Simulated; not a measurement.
All-electron atom: Pt2+ in [Xe] 4f14 5d7 6d1 (not the ground configuration). Method: Dirac Kohn-Sham, PBE, spin-unpolarised, spherical densities, point nucleus; open shells fill j = l - 1/2 first; computed with a radial shooting solver on a logarithmic mesh with Libxc functionals.

Normalised radial functions P(r) = r R(r) (large component), r in bohr:

r,4f5/2,5d3/2
0.001436,0.0000,0.0000
0.001961,0.0000,0.0001
0.002701,0.0000,0.0002
0.00372,0.0000,0.0004
0.005123,0.0000,0.0008
0.007055,0.0000,0.0019
0.009715,0.0001,0.0041
0.01327,0.0004,0.0088
0.01828,0.0012,0.0188
0.02517,0.0037,0.0387
0.03466,0.0107,0.0756
0.04774,0.0297,0.1359
0.06574,0.0773,0.2162
0.09053,0.1837,0.2858
0.1237,0.3826,0.2765
0.1703,0.7052,0.1117
0.2346,1.0932,-0.1915
0.323,1.3838,-0.4272
0.4448,1.3939,-0.3255
0.6126,1.1013,0.1390
0.8369,0.6837,0.6558
1.152,0.3151,0.9121
1.587,0.1026,0.7980
2.186,0.0215,0.4856
3.01,0.0025,0.2007
4.145,0.0001,0.0515
5.663,0.0000,0.0074
7.798,0.0000,0.0004
10.74,0.0000,0.0000
14.79,0.0000,0.0000

4f5/2: eigenvalue -100.35 eV, 0 radial nodes, <r> = 0.512 bohr, 90 % of the charge inside 0.827 bohr. 5d3/2: eigenvalue -33.091 eV, 2 radial nodes at r = 0.194, 0.565 bohr, <r> = 1.47 bohr, 90 % of the charge inside 2.23 bohr.

The run behind this needed 0.26 s on one thread (processor not recorded).
